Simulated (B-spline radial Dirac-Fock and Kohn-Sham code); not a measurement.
## Total conversion coefficients of Hs against transition energy

Method: a Dirac-Hartree-Slater potential of the neutral atom with a Latter tail (no hole, which puts coefficients of high multipoles low close above an edge), finite nucleus with surface currents. Computed with a radial finite-basis atomic code. Subshells within 1 keV of threshold and pair formation are left out.

| energy (keV) | E2 | E3 | E4 | M1 | M2 | M5 |
| --- | --- | --- | --- | --- | --- | --- |
| 14.2 | 201000 | 6.06e+07 | 2.12e+10 | 2160 | 987000 | 4.43e+13 |
| 15.8 | 118000 | 3.02e+07 | 8.65e+09 | 1570 | 586000 | 1.52e+13 |
| 17.4 | 73600 | 1.62e+07 | 3.87e+09 | 1180 | 367000 | 5.82e+12 |
| 19.5 | 42000 | 7.76e+06 | 1.51e+09 | 841 | 211000 | 1.89e+12 |
| 20 | 37100 | 6.60e+06 | 1.23e+09 | 780 | 186000 | 1.48e+12 |
| 22.7 | 19900 | 2.94e+06 | 4.35e+08 | 535 | 101000 | 4.29e+11 |
| 40.3 | 4110 | 193000 | 5.91e+06 | 373 | 20900 | 2.49e+09 |
| 50 | 1460 | 56300 | 1.34e+06 | 197 | 7690 | 3.88e+08 |
| 52.3 | 1170 | 43600 | 993000 | 173 | 6260 | 2.65e+08 |
| 70.6 | 283 | 8060 | 139000 | 71.5 | 1610 | 2.17e+07 |
| 71.9 | 260 | 7280 | 123000 | 67.8 | 1480 | 1.87e+07 |
| 81.8 | 142 | 3560 | 54100 | 46.5 | 839 | 6.57e+06 |
| 100 | 56.1 | 1190 | 15400 | 25.9 | 350 | 1.33e+06 |
| 193 | 3.14 | 37.8 | 302 | 15.5 | 49.0 | 9580 |
| 200 | 2.72 | 31.7 | 247 | 14.0 | 43.3 | 7450 |
| 232 | 1.52 | 15.3 | 107 | 9.18 | 26.2 | 2670 |
| 302 | 0.588 | 4.52 | 25.8 | 4.37 | 11.0 | 480 |
| 321 | 0.480 | 3.45 | 18.8 | 3.68 | 9.02 | 330 |
| 357 | 0.342 | 2.20 | 11.0 | 2.74 | 6.43 | 175 |
| 370 | 0.307 | 1.90 | 9.19 | 2.48 | 5.74 | 143 |
| 467 | 0.158 | 0.770 | 3.08 | 1.30 | 2.80 | 40.1 |
| 500 | 0.133 | 0.603 | 2.28 | 1.07 | 2.28 | 28.4 |
| 1000 | 0.0292 | 0.0802 | 0.185 | 0.158 | 0.319 | 1.46 |
| 1090 | 0.0247 | 0.0653 | 0.144 | 0.125 | 0.254 | 1.07 |
| 1260 | 0.0188 | 0.0469 | 0.0970 | 0.0832 | 0.173 | 0.649 |
| 1570 | 0.0125 | 0.0291 | 0.0556 | 0.0448 | 0.0977 | 0.319 |
| 1790 | 0.00976 | 0.0221 | 0.0407 | 0.0308 | 0.0699 | 0.214 |
| 1940 | 0.00840 | 0.0188 | 0.0338 | 0.0244 | 0.0570 | 0.169 |
| 2000 | 0.00794 | 0.0176 | 0.0316 | 0.0223 | 0.0527 | 0.155 |

Problem. How fast do they fall between 1790 and 2000 keV?

Solution. As powers of the energy: E2 E^-1.86, E3 E^-2.05, E4 E^-2.29, M1 E^-2.89, M2 E^-2.54, M5 E^-2.93.

Cost: 9 of the runs behind this took 0.4 to 7.7 s of wall time each (median 1.5 s), on one thread of AMD EPYC 9R45 (Zen 5). The hosts were shared with other jobs, which can slow a run.
